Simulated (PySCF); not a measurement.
Ground-state electric properties of a mixed set of molecules.

All values: B3LYP/def2-SVPD (PySCF) at PBE0-D3(BJ)/def2-SVP geometries, gas phase, one conformer each. Core orbitals are frozen in the response; Δα² is half the sum of the squared differences of the principal polarisabilities. The calculation is non-relativistic, for arsenic and bromine too.

(1) Rank by mean static polarisability, highest first.
A. `C[C@@]1(Br)C[C@H]2C[C@H]21`
B. `[AsH3]`
C. `ClC(Cl)C1=CC=CC1`
D. `C=NB1NBNBN1`
E. `BrC1=CCCCC1`

(2) Rank by HOMO energy, highest first.
A. `BrC1=CCCCC1`
B. `N1BNB(NB1)N=C`
C. `[AsH3]`
D. `C[C@@]1(Br)C[C@H]2C[C@H]21`

(3) Rank by HOMO–LUMO gap, highest first.
A. `C=NB1NBNBN1`
B. `[AsH3]`
C. `C[C@@]1(Br)C[C@H]2C[C@H]21`
D. `ClC(Cl)C1=CC=CC1`
E. `BrC1=CCCCC1`

Answers

(1) C (14.77 Å³), E (13.73 Å³), A (13.21 Å³), D (12.29 Å³), B (5.18 Å³).

(2) A (-6.60 eV), B (-6.77 eV), D (-7.35 eV), C (-7.61 eV).

(3) B (7.75 eV), C (6.86 eV), E (6.37 eV), A (5.76 eV), D (4.97 eV).

All values together:

```csv
SMILES,formula,μ (D),HOMO (eV),LUMO (eV),α (Å³),Δα (Å³),electrons,α per electron (Å³),ΔSCF removal energy (eV)
C=NB1NBNBN1,CH7B3N4,1.51,-6.77,-1.01,12.29,6.34,56,0.220,8.79
ClC(Cl)C1=CC=CC1,C6H6Cl2,2.20,-6.58,-1.61,14.77,5.23,76,0.194,8.59
[AsH3],AsH3,0.23,-7.61,0.14,5.18,0.12,36,0.144,10.51
C[C@@]1(Br)C[C@H]2C[C@H]21,C6H9Br,2.25,-7.35,-0.49,13.21,3.45,80,0.165,–
BrC1=CCCCC1,C6H9Br,2.28,-6.60,-0.22,13.73,5.95,80,0.172,–
```

Conformers: `[CH2:1]=[N:2][B:3]1[NH:4][BH:5][NH:6][BH:7][NH:8]1` with C1–N2–B3–N4 -92°; `[Cl:1][CH:2]([Cl:3])[C:4]1=[CH:5][CH:6]=[CH:7][CH2:8]1` with Cl1–C2–C4–C5 -119°; `[Br:1][C:2]1=[CH:3][CH2:4][CH2:5][CH2:6][CH2:7]1` with C2–C3–C4–C5 15°, C3–C4–C5–C6 -45°, C4–C5–C6–C7 61°, C5–C6–C7–C2 -44°.

A dash marks a removal energy that wasn't run or isn't settled.

Run times: 5 timed runs behind this (TDDFT B3LYP/def2-SVPD; inputs of 4 to 16 atoms) needed 3.8 s to 3.5 min of wall time each (median 2 min), on one thread of Arm Neoverse N1 (where recorded). Some hosts were shared, so the times are rough.
